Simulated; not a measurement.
Kinetic energies: the exact non-interacting value of the Kohn-Sham orbitals and orbital-free approximations, as 100 (|E| - |E exact|)/|E exact|, negative where the magnitude is too small. Species: Dy11+ [Kr] 4d10 4f7 5s2; No2+ [Rn] 5f14; Cu [Ar] 3d10 4s1. All-electron calculation, non-relativistic Kohn-Sham, LDA (Slater exchange, Perdew-Wang correlation), spin-polarised, spherical densities, point nucleus. Program: a radial shooting solver on a logarithmic mesh with Libxc functionals. Every spin shell is full or empty, so the densities are truly spherical. Functionals are evaluated on that one density, not self-consistently.

| functional | Dy11+ | No2+ | Cu |
|---|---|---|---|
| exact (hartree) | 11598.3 | 32774.5 | 1635.99 |
| Thomas-Fermi | -4.96 | -4.26 | -6.46 |
| TF + vW/9 | -0.73 | -0.64 | -0.92 |
| TF + vW/5 | +2.65 | +2.26 | +3.51 |
| LC94 | -0.01 | +0.04 | -0.16 |
| APBEK | +0.03 | +0.05 | -0.07 |
| revAPBEK | +0.18 | +0.17 | +0.18 |
| LKT | +17.26 | +14.52 | +23.57 |
| PG1 | +13.49 | +11.29 | +18.66 |
| DePristo-Kress | -0.21 | -0.20 | -0.24 |

Cost: 3 timed runs behind this took 0.28 to 0.5 s of wall time each, on one thread (processor not recorded).
